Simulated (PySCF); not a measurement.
The multiplicity was assumed; other spin states weren't computed. The geometry has D3h symmetry (within 0.05 Å) and had no frequency check at the DFT level, so a distortion to lower symmetry isn't ruled out.

Delta-SCF ions had no search for a lower state. Excitations are Tamm–Dancoff values on a coarser integration grid. The basis has no diffuse functions, so Rydberg states are missing or too high.

## Mg3O3 cluster started as a six-membered ring (charge 0, multiplicity 1)

These are PySCF with CAM-B3LYP-D3(BJ)/def2-SVP // B3LYP-D3(BJ)/def2-SVP values and carry that method's errors.

- HOMO = -7.99 eV
- dipole moment = 0.00 D
- LUMO = -1.27 eV
- HOMO–LUMO gap = 6.73 eV
- S1 excitation (TDA) = 3.64 eV
- S1 oscillator strength = 0.000
- brightest of the four lowest singlets (TDA) = 3.72 eV
- vertical ionisation energy (Delta-SCF) = 8.75 eV
- vertical electron affinity (Delta-SCF) = 0.65 eV
- total energy = -825.6416 Ha
- cost = around 2.4 core-minutes (rough)

```xyz
6

Mg     1.7104    -0.0009     0.0045
O      0.9747     1.6861     0.0032
Mg    -0.8544     1.4817    -0.0018
O     -1.9476     0.0011    -0.0052
Mg    -0.8560    -1.4807    -0.0028
O      0.9728    -1.6872     0.0020
```
